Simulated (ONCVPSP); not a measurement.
**How hard is this fermium (Fm) ONCV potential?**

ONCVPSP 4.0.1 input, shortened (lines: element, Z, core and valence counts, functional; n l f; lmax; l rc ep ncon nbas qcut; lloc lpopt rc5 dvloc0; l nproj debl; icmod fcfact rcfact), PW91, scalar-relativistic:

```
  Fm 100.00   14    3  -109134      upf
    1    0    2.00
    2    0    2.00
    2    1    6.00
    3    0    2.00
    3    1    6.00
    3    2   10.00
    4    0    2.00
    4    1    6.00
    4    2   10.00
    4    3   14.00
    5    0    2.00
    5    1    6.00
    5    2   10.00
    6    0    2.00
    5    3   12.00
    6    1    6.00
    7    0    1.75
    3
    0    3.35    0.00    3    6    1.90
    1    2.15    0.00    4    8    6.80
    2    3.40    0.19    3    8    2.50
    3    1.60    0.00    4    9    8.80
    3    5    1.60    0.00
    0    2    1.50
    1    2    3.00
    2    2    2.90
    3    0    3.20
    0    0.00    0.00
```

In the d channel the program set the typed energies aside and used -0.068, 2.832 Ha.

**Question.** For each optimised wave give the share of its norm inside rc, the residual kinetic energy above qcut (Ha) and the cutoffs (Ha) for errors of 10, 1, 0.1 and 0.01 mHa per electron.

**Answer.**

| wave | norm inside rc | residual KE | 10 mHa | 1 mHa | 0.1 mHa | 0.01 mHa |
| --- | --- | --- | --- | --- | --- | --- |
| 7s | 0.436 | 1.2e-03 | 1.0 | 1.9 | 7.3 | 14.0 |
| s projector 2 | 0.200 | 1.7e-01 | 5.4 | 10.8 | 15.9 | 28.8 |
| 6p | 0.847 | 2.2e-07 | 8.7 | 14.1 | 17.4 | 19.7 |
| p projector 2 | 0.154 | 3.8e-06 | 11.0 | 16.5 | 19.7 | 22.6 |
| d projector 1 | 0.530 | 4.5e-03 | 2.7 | 8.7 | 24.1 | 50.5 |
| d projector 2 | 0.162 | 2.8e-01 | 31.5 | 62.8 | not reached | not reached |
| 5f | 0.848 | 1.0e-03 | 33.5 | 39.5 | 125.1 | 162.8 |

The occupied waves need 39 Ha and 125 Ha for 1 and 0.1 mHa. Note: ghosts flagged at negative energy: s at -222.0 eV, p at -148.9 eV, d at -938.0 eV, s at -1.59 eV (a further GHOST(-) flag falls on a real empty level of the atom); GHOST(+) flagged for d at 77.0 eV, d at 295.7 eV. A true bound ghost makes a file unfit for plane-wave use. 1 of 4 tests not solved or not reliable.

The ONCVPSP run behind this took 6.3 s of wall time on one thread (processor not recorded).
